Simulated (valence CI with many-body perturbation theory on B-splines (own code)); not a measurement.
Rb³²⁺: what the settings do

Computed by configuration interaction combined with many-body perturbation theory (CI+MBPT): three valence electrons over a frozen Dirac-Fock core [He], a basis of 6 s, 6 p, 5 d, 3 f, 1 g functions for each j, with the one-electron correlation potential Σ1 (screened to all orders), the two-electron term Σ2, the three-electron term Σ3, Breit, model QED; selected single and double excitations, second order for the rest, scaled by the run's own slope (own B-spline code, finite nucleus).

The last digits are not significant, and no measured levels were compared; by estimate large intervals hold to a few tenths of a per cent, small ones and those within an open d or f shell to about a per cent.

The reference run has the lowest level (2s^2 2p1/2) J=1/2 and an ionisation energy of 3989.60 eV. Its largest variational space holds 4261 state functions.

Levels are named by their leading jj configuration (3d3/2^4 stands for four electrons in 3d with j = 3/2), which in mixed levels can hold well under half, so a name can repeat and another be missing. Letters in brackets count levels of one name in rising energy.

Changed runs:
A. QED terms on → off
B. correlating orbitals by l 3 3 3 2 1 → 4 4 0 0 0
C. size limit of the variational space 10000 → 6000
D. correlating orbitals by l 3 3 3 2 1 → 2 2 1 1 0; natural orbitals for correlation on → off (bad on purpose)

Excitation energies of the reference run in cm⁻¹, and shifts in cm⁻¹:

```tsv
Level	Reference	A	B	C	D
(2s^2 2p3/2) J=3/2	554922	-1020	-63	0	-129
(2s 2p1/2^2) J=1/2	730005	+12607	-1582	0	-1782
(2s 2p1/2 2p3/2) J=3/2 [a]	1095320	+11559	-2640	0	-3206
(2s 2p1/2 2p3/2) J=5/2	1244350	+11468	-913	0	-1492
(2s 2p1/2 2p3/2) J=3/2 [b]	1525560	+11628	+3645	+0.1	+3323
(2s 2p1/2 2p3/2) J=1/2	1594280	+11900	+4049	+0.2	+4074
(2s 2p3/2^2) J=5/2	1812930	+10557	+1288	0	+740
(2s 2p3/2^2) J=1/2	2185460	+10563	+3316	+0.1	+3991
(2s 2p3/2^2) J=3/2	2196010	+10659	+4837	+0.1	+4646
(2p1/2^2 2p3/2) J=3/2	2382890	+24351	+2572	+0.1	+2303
(2p1/2 2p3/2^2) J=3/2	2812700	+23564	+2525	0	+1828
(2p1/2 2p3/2^2) J=5/2	2915890	+23525	+4993	0	+4216
Ionisation energy (eV)	3989.60	-0.08	-0.57	0	-0.56
```

Cost: 5 timed runs behind this took 4.8 to 7.3 s of wall time each (median 6.4 s), on one thread of Arm Neoverse V1. The hosts were shared, so the times are rough.
